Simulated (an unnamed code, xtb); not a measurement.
One start relaxed at several levels (xtb for GFN2-xTB, else the unnamed code in def2-TZVP; the unnamed code runs restricted): Ge(Me)3Cl (intended: SMILES [CH3][Ge]([CH3])([CH3])[Cl]), torsions set: C1-Ge2-C3-H9 = 0 deg, C1-Ge2-C4-H12 = 120 deg.

```xyz
14

C     -1.7705    -0.4971     0.5325
Ge     0.0222     0.3278     0.2455
C      0.2522     1.0094    -1.6156
C      1.4974    -0.9022     0.7850
Cl     0.1240     2.0251     1.5339
H     -1.8684    -1.4094    -0.0495
H     -1.9123    -0.7405     1.5812
H     -2.5561     0.1909     0.2325
H     -0.6498     0.8234    -2.1969
H      0.4465     2.0773    -1.6112
H      1.0850     0.5079    -2.1029
H      2.1418    -1.1154    -0.0630
H      1.0892    -1.8406     1.1547
H      2.0986    -0.4569     1.5734
```
Charge 0, spin multiplicity 1.

Bonds are judged by distance (1.2 times the sum of covalent radii, 1.32 for bridging hydrogen, 1.5 where pieces are held stiffly; atoms across a flat four-ring of two O, N, S or halogen bridges, and doubly bridged s-block atoms, are not joined).

```
level     first stationary point  lowering from it (kcal/mol)  final structure  point group  Cl–Ge bonds (Å)  C–Ge bonds (Å)   C–H bonds (Å)  lowest mode (cm⁻¹)  rough cost (core-s, shared machine)
--------  ----------------------  ---------------------------  ---------------  -----------  ---------------  --------------  --------------  ------------------  -----------------------------------
GFN2-xTB                 minimum                          0.0       same bonds          C3v            2.133           1.993  1.085 to 1.086                  84                                    -
PBE                      minimum                          0.0       same bonds          C3v            2.205           1.964  1.097 to 1.099                 114                                  900
PBE0                     minimum                          0.0       same bonds          C3v            2.184           1.947  1.090 to 1.092                 118                                 2000
```
